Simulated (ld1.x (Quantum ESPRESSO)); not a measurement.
## Cutoff test, titanium, RRKJ

ld1.x (Quantum ESPRESSO) 7.5 input, shortened:

```
&input
   title='Ti', zed=22., rel=1, dft='PBESOL', iswitch=3,
   config='[Ar] 3d2 4s1.75 4p0'
 /
 &inputp
   pseudotype=2, tm=.false., rho0=0.01, lloc=0,
   nlcc=.false.
 /
3
3P  2  1   6.00   0.00  0.95  0.95  0.0
3D  3  2   2.00   0.00  1.95  1.95  0.0
3S  1  0   2.00   0.00  1.35  1.35  0.0
 &test
   configts(1)='3s2 3p6 3d2 4s1.75 4p0'
 /
```

Occupied shells without a wave of their own: 4s. They enter only through the test configuration that unscreens the potential.

The pseudo-atom Hamiltonian at the reference potential is diagonalised in spherical Bessel functions j_l(qr) that vanish at 20 bohr, with q² up to the cutoff. All-electron valence levels (Ry): 3p -2.9740, 4p -0.1949, 3d -0.4358, 3s -4.7140, 4s -0.4321.

Task: How do the lowest levels (Ry) of each channel move with the cutoff, and are there ghosts?

Result:

| cutoff (Ry) | p #1 | p #2 | d #1 | s #1 | s #2 | s #3 | f #1 | f #2 | Σ f·Δε (mRy) |
| --- | --- | --- | --- | --- | --- | --- | --- | --- | --- |
| 8 | -1.8259 | -0.1250 | -0.0322 | -4.5264 | -0.4204 | -0.0442 | 0.0672 | 0.1779 | 8124.7 |
| 12 | -2.3562 | -0.1546 | -0.0509 | -4.5726 | -0.4408 | -0.0475 | 0.0671 | 0.1779 | 4777.0 |
| 21 | -2.8220 | -0.1846 | -0.1872 | -4.6140 | -0.4433 | -0.0479 | 0.0671 | 0.1779 | 1622.7 |
| 30 | -2.9023 | -0.1921 | -0.3581 | -4.6747 | -0.4465 | -0.0483 | 0.0671 | 0.1779 | 671.9 |
| 45 | -2.9077 | -0.1928 | -0.4349 | -4.7079 | -0.4502 | -0.0489 | 0.0671 | 0.1779 | 413.2 |
| 55 | -2.9165 | -0.1932 | -0.4355 | -4.7084 | -0.4505 | -0.0489 | 0.0671 | 0.1779 | 357.6 |
| 70 | -2.9362 | -0.1946 | -0.4357 | -4.7108 | -0.4506 | -0.0489 | 0.0671 | 0.1779 | 234.1 |
| 100 | -2.9647 | -0.1969 | -0.4358 | -4.7138 | -0.4508 | -0.0489 | 0.0671 | 0.1779 | 57.2 |
| 120 | -2.9712 | -0.1974 | -0.4358 | -4.7138 | -0.4508 | -0.0490 | 0.0671 | 0.1779 | 17.7 |
| 180 | -2.9740 | -0.1975 | -0.4358 | -4.7140 | -0.4508 | -0.0490 | 0.0671 | 0.1779 | 0.8 |
| 230 | -2.9741 | -0.1975 | -0.4358 | -4.7140 | -0.4508 | -0.0490 | 0.0671 | 0.1779 | 0.4 |
| 400 | -2.9741 | -0.1975 | -0.4358 | -4.7140 | -0.4508 | -0.0490 | 0.0671 | 0.1779 | 0.0 |

Result: no extra level below or beside the all-electron valence levels (p, d, s, f tested); 10 mRy is reached at 140 Ry and 1 mRy at 180 Ry.

Its largest configuration-test error is -1043 meV.

Cost: the run behind this took 2.1 s of wall time on one thread (processor not recorded).
